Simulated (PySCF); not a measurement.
Small edits and their spectra

Starting compound: SMILES C=CO/C=C/C(=C)[SiH2]C, C₇H₁₂OSi.

1H NMR (500 MHz, computed): δ 6.70 (d, 1H), 6.58 (m, 1H), 6.35 (d, 1H), 6.03 (br s, 1H), 5.48 (br s, 1H), 4.87 (m, 1H), 4.50 (q, 2H), 4.47 (m, 1H), 0.27 (t, 3H). 13C{1H} NMR (computed): δ 157.5 (CH), 154.7 (CH), 145.6 (C), 133.8 (CH2), 123.6 (CH), 97.2 (CH2), -9.8 (CH3).

Equivalent nuclei averaged, in vacuum, a single conformation, non-relativistic. σ from GIAO-PBE0/pcSseg-1; geometry from GFN2-xTB; PySCF 2.14.

Referencing at the same level of theory: 1H, 13C against TMS. Splittings of carbon signals by F and P are missing where no couplings were computed. Where no couplings were computed, multiplicities follow the n + 1 count of equivalent neighbours, and m marks all less simple cases (inequivalent or close neighbours, rings, F or P nearby). Shifts are as computed. Against solution values, carbons near 30 ppm lie about +3 ppm off and those near 130 ppm about +5 ppm. Of 1309 compounds with measured shifts, 239 miss one by over three times the rms of a fit or turn the order of signals round; such compounds aren't used in these exercises.

Question: What are the spectra after this edit: ring closed by a new C-C bond, giving `C=CO/C=C1/C[SiH2]C1=C`?

Answer: 1H NMR (500 MHz, computed): δ 6.81 (br s, 1H), 6.60 (m, 1H), 6.41 (s, 1H), 5.91 (br s, 1H), 4.88 (m, 1H), 4.81 (m, 2H), 4.46 (m, 1H), 2.05 (m, 2H). 13C{1H} NMR (computed): δ 158.2 (CH), 149.6 (C), 146.8 (CH), 136.7 (CH2), 125.9 (C), 96.4 (CH2), 12.2 (CH2).

Question: What are the spectra after this edit: H2 added to a C-C multiple bond, giving `C=C(/C=C\OCC)[SiH2]C`?

Answer: 1H NMR (500 MHz, computed): δ 6.08 (d, 1H), 5.91 (br s, 1H), 5.59 (d, 1H), 5.38 (br s, 1H), 4.77 (q, 2H), 3.93 (q, 2H), 1.47 (t, 3H), 0.06 (t, 3H). 13C{1H} NMR (computed): δ 152.6 (CH), 147.7 (C), 131.3 (CH2), 121.1 (CH), 70.8 (CH2), 17.5 (CH3), -5.5 (CH3).

Question: What are the spectra after this edit: H2 added to a C-C multiple bond, giving `C=CO/C=C\[C@H](C)[SiH2]C`?

Answer: 1H NMR (500 MHz, computed): δ 6.72 (m, 1H), 6.62 (d, 1H), 4.92 (m, 1H), 4.40 (m, 1H), 4.35 (m, 1H), 4.21 (m, 1H), 3.83 (m, 1H), 2.45 (m, 1H), 1.23 (d, 3H), 0.15 (m, 3H). 13C{1H} NMR (computed): δ 157.1 (CH), 142.6 (CH), 124.3 (CH), 90.8 (CH2), 21.7 (CH), 19.2 (CH3), -7.8 (CH3).

Question: What are the spectra after this edit: H on C replaced by F, giving `C=C(/C=C\O/C=C/F)[SiH2]C`?

Answer: 1H NMR (500 MHz, computed): δ 7.22 (m, 1H), 7.10 (m, 1H), 6.17 (d, 1H), 6.08 (br s, 1H), 5.84 (d, 1H), 5.59 (br s, 1H), 4.73 (q, 2H), 0.14 (t, 3H). 13C{1H} NMR (computed): δ 148.0 (C), 147.8 (CH), 145.2 (CH), 142.3 (CH), 135.6 (CH2), 126.5 (CH), -6.2 (CH3).

Cost: 5 timed runs behind this (PBE0/pcSseg-1 NMR shielding; inputs of 19 to 23 atoms) took 48 to 96 s of wall time each (median 58 s), on one thread of various Arm Neoverse and Intel Xeon processors. The hosts were shared with other jobs.
